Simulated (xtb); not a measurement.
xtb input:

```bash
xtb mol.xyz --gfn 1 --sp --chrg 1 --uhf 0
```
mol.xyz:
```
11

C      0.00751336     1.37087273     0.17539980
C     -1.14438497     0.35348504     0.23860383
S     -0.00513306    -1.04373398    -0.26528146
C      1.14640594     0.33962309     0.24881721
H      0.00839729     2.10697436     0.97620320
H      0.01493500     1.89327114    -0.78020484
H     -1.99362645     0.46471405    -0.42827414
H     -1.47835350     0.10685418     1.24474232
H      2.00284367     0.44053075    -0.41045608
H      1.46838097     0.08902300     1.25788018
H      0.00234600    -0.78550894    -1.59231227
```

**Question.** Predict the final energy.

**Answer.** -13.32106 Eh (GFN1-xTB).

It need not be the lowest isomer of its formula.
